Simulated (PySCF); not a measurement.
Several species in one continuum solvent.

Level: PBE0/pcSseg-1 in PySCF, non-relativistic, each on one gas-phase PBE0-D3(BJ)/def2-SVP geometry that isn't relaxed in the solvent. The solvent is an IEF-PCM continuum (cavity from Bondi-type radii × 1.2). Specific hydrogen bonds and non-electrostatic terms are outside this model.

Question: Order them by E(solvent) − E(gas) in water (ε = 78.36), most negative first (kcal/mol).
A. `[F:1][C@@H:2]1[CH2:3][CH2:4][SiH2:5][C@@H:6]1[F:7]` with F1–C2–C3–C4 -63°, C2–C3–C4–Si5 -31°, C3–C4–Si5–C6 4°, C4–Si5–C6–F7 146°
B. `[CH3:1][c:2]1[cH:3][cH:4][cH:5][c:6]([C:7](=[O:8])[Cl:9])[cH:10]1` with C5–C6–C7–O8 180°
C. `O=S(=O)([O-])[O-]` (sulfate ion)
D. `[F:1][C@@H:2]1[CH2:3][SiH2:4][C@@H:5]([F:6])[CH2:7]1` with F1–C2–C3–Si4 -158°, C2–C3–Si4–C5 11°, C3–Si4–C5–F6 -98°, Si4–C5–C7–C2 -40°
E. `[F:1][CH:2]([F:3])[CH2:4][C@H:5]1[CH2:6][SiH2:7]1` with F1–C2–C4–C5 66°, C2–C4–C5–C6 -159°

Answer: C (-234.2), B (-4.9), A (-4.7), D (-4.3), E (-3.6).

| SMILES | charge | ΔE (kcal/mol) | polarisation term (kcal/mol) | HOMO shift (eV) | dipole gas (D) | dipole solvent (D) | atoms |
| --- | --- | --- | --- | --- | --- | --- | --- |
| O=S(=O)([O-])[O-] | -2 | -234.2 | -234.4 | -10.27 | – | – | 5 |
| Cc1cccc(C(=O)Cl)c1 | 0 | -4.9 | -5.7 | +0.18 | 4.23 | 5.44 | 17 |
| F[C@@H]1CC[SiH2][C@@H]1F | 0 | -4.7 | -5.6 | +0.14 | 3.07 | 4.00 | 15 |
| F[C@@H]1C[SiH2][C@@H](F)C1 | 0 | -4.3 | -4.8 | +0.20 | 1.77 | 2.26 | 15 |
| FC(F)C[C@H]1C[SiH2]1 | 0 | -3.6 | -4.0 | +0.22 | 2.07 | 2.50 | 15 |

The ion comes first with 234.2 kcal/mol, the neutral species gain 4.9 at most. The polarisation term is half the interaction of the solute with the induced surface charges. No dipole is given for ions, as it depends on the origin.

Time and hardware: 10 timed runs behind this (PBE0/pcSseg-1 NMR shielding; inputs of 5 to 17 atoms) needed 3.4 to 48 s of wall time each (median 25 s), on one thread of various Arm Neoverse and Intel Xeon processors. The hosts were shared, so the times are rough.
